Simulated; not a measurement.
All-electron atom: W3+ in [Kr] 4d10 4f14 5s1 5p6 5d3 6d1 (not the ground configuration). Method: scalar-relativistic Kohn-Sham, PBE, spin-polarised, spherical densities, point nucleus; open shells are filled with parallel spins first (spin-orbit coupling, left out, can overturn this in heavy ions); computed with a radial shooting solver on a logarithmic mesh with Libxc functionals.

Local quantities along the radius. ELF = 1/(1 + alpha^2) is the electron localisation function; alpha = (tau - tau_W)/tau_unif compares the Pauli kinetic energy density with that of the uniform gas (summed over spins); -r V(r) is the screened charge that the Kohn-Sham potential of spin up presents (atomic units); 4 pi r^2 rho is in e/bohr. tau is taken from the large components.

r (bohr)    ELF    alpha  -r V(r)  4 pi r^2 rho
0.00203   0.999  0.02890    73.11         21.79
0.002774  0.999  0.03449    72.76         32.96
0.00379   0.998  0.04411    72.29         47.86
0.005177  0.996  0.06166    71.66         65.79
0.007073  0.991  0.09659    70.83         84.02
0.009662  0.971   0.1740    69.73         97.54
0.01331   0.879   0.3708    68.26         101.0
0.01818   0.595   0.8257    66.42         94.46
0.02483   0.342    1.388    64.08         89.86
0.03393   0.432    1.146    61.20         103.0
0.04635   0.691   0.6682    57.72         128.8
0.06332   0.712   0.6361    53.50         133.7
0.08651   0.423    1.169    48.56         110.7
0.1182    0.420    1.176    43.02         109.4
0.1615    0.709   0.6411    37.04         124.3
0.2223    0.528   0.9446    30.56         89.13
0.3038    0.293    1.552    24.21         63.73
0.415     0.683   0.6818    18.26         76.25
0.5669    0.630   0.7667    13.12         54.91
0.7745    0.331    1.422    9.401         25.59
1.058     0.468    1.065    7.013         15.15
1.446     0.582   0.8469    5.486         8.123
1.975     0.290    1.565    4.528         2.543
2.698     0.030    5.718    3.983        0.5942
3.715     0.064    3.837    3.849        0.3803
5.076     0.077    3.462    3.589        0.2126
6.934     0.012    9.196    3.468       0.03476
9.473     0.000    73.65    3.208      0.001121

On this mesh the ELF has minima near r = 0.025, 0.10, 0.30, 0.77, 3.2 bohr, which separate the shells, and maxima near 0.054 (0.74), 0.16 (0.71), 0.48 (0.71), 1.4 (0.58).

Self-consistent cycle (total energy in hartree, residual of the potential): 1: -16109.03829, 2e+01; 2: -16132.12074, 8e+00; 3: -16137.01555, 1e+00; 4: -16136.84975, 2e+00; 5: -16137.14791, 2e-01; 6: -16137.15792, 7e-02; 7: -16137.15831, 5e-02; 8: -16137.15871, 4e-03; 9: -16137.15871, 5e-04; 10: -16137.15871, 3e-04; 11: -16137.15871, 4e-05; 12: -16137.15871, 1e-05; 13: -16137.15871, 2e-07; 14: -16137.15871, 3e-08; 15: -16137.15871, 1e-08; 16: -16137.15871, 7e-09.

Timing: the run behind this took 0.51 s on one thread of Intel Xeon Platinum 8259CL. The host was shared, so the time is rough.
